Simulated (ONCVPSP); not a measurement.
vanadium ONCV: all-electron and pseudo phase curves

| Item | Value |
| --- | --- |
| Element | vanadium (V) |
| Generator | ONCVPSP 4.0.1 |
| Type | optimised norm-conserving Vanderbilt (ONCV) |
| Functional | PBE |
| Relativity | scalar-relativistic |
| Frozen core | [Ar] |
| Valence charge | 5 |
| Reference configuration | 3d4 4s1 |
| Partial waves | 4s: rc 2.55 bohr, ncon 4, nbas 8, qcut 2.6 1/bohr, 2 projectors, debl 2.1 Ha; p scattering state at 0.27 Ha: rc 2.30 bohr, ncon 4, nbas 7, qcut 3.2 1/bohr, 2 projectors, debl 1.7 Ha; 3d: rc 1.40 bohr, ncon 4, nbas 7, qcut 11.9 1/bohr, 3 projectors, debl 2 Ha |
| Local potential | polynomial inside 0.85 bohr (lpopt 5, dvloc0 0 Ha) |
| Core correction | polynomial model core, fcfact 0.5 |

The phase is arctan(r·R′/R) of the radial function R(r), unwrapped; energies in Ha, scanned from -2 to 5 Ha. A pole is an energy at which the radial function vanishes at the test radius. The pseudo phase is shifted by a multiple of π to meet the all-electron one at the reference energy, and phase errors are pseudo minus all-electron; the curves can meet again beyond the range given. Levels narrower than the energy grid can be missing from the lists of poles.

For each channel, where are the poles, and over which energies does the pseudopotential scatter like the atom?

```tsv
channel	radius (bohr)	reference energy (Ha)	poles, all-electron	poles, pseudo	unbroken range about the reference energy with phases within 0.05 rad	phase error 1 Ha above the reference energy (rad)
s	2.59	-0.14	1.15	1.15, 3.73	below 2.6	-0.002
p	2.33	0.27	-1.44, 2.30	0.77, 2.31	-0.7 to 0.7	-3.136
d	1.43	-0.09	1.11	1.11	the whole range	-0.000
```

Note: ghosts flagged at negative energy: s at -128.1 eV; GHOST(+) flagged for p at 21.4 eV. A true bound ghost makes a file unfit for plane-wave use.

Phases in the p channel:

| E (Ha) | all-electron | pseudo |
| --- | --- | --- |
| -1.98 | 1.212 | -1.837 |
| -1.80 | 1.125 | -1.853 |
| -1.62 | 0.677 | -1.871 |
| -1.44 | -1.561 | -1.893 |
| -1.26 | -1.780 | -1.919 |
| -1.08 | -1.863 | -1.952 |
| -0.90 | -1.928 | -1.994 |
| -0.72 | -1.997 | -2.049 |
| -0.54 | -2.082 | -2.125 |
| -0.36 | -2.201 | -2.236 |
| -0.18 | -2.380 | -2.407 |
| 0.00 | -2.667 | -2.682 |
| 0.18 | -3.102 | -3.104 |
| 0.36 | -3.591 | -3.594 |
| 0.54 | -3.961 | -3.980 |
| 0.72 | -4.193 | -4.281 |
| 0.90 | -4.339 | -7.435 |
| 1.08 | -4.436 | -7.565 |
| 1.26 | -4.506 | -7.642 |
| 1.44 | -4.559 | -7.698 |
| 1.62 | -4.601 | -7.742 |
| 1.80 | -4.636 | -7.777 |
| 1.98 | -4.666 | -7.807 |
| 2.16 | -4.692 | -7.834 |
| 2.34 | -4.717 | -7.858 |
| 2.52 | -4.741 | -7.882 |
| 2.70 | -4.765 | -7.905 |
| 2.88 | -4.789 | -7.929 |
| 3.06 | -4.816 | -7.957 |
| 3.24 | -4.846 | -7.989 |
| 3.42 | -4.881 | -8.029 |
| 3.60 | -4.926 | -8.086 |
| 3.78 | -4.987 | -8.178 |
| 3.96 | -5.075 | -8.357 |
| 4.14 | -5.220 | -8.832 |
| 4.32 | -5.492 | -9.898 |
| 4.50 | -6.035 | -10.488 |
| 4.68 | -6.744 | -10.698 |
| 4.86 | -7.180 | -10.798 |

The ONCVPSP run behind this took 3.2 s (wall time) on one thread (processor not recorded).
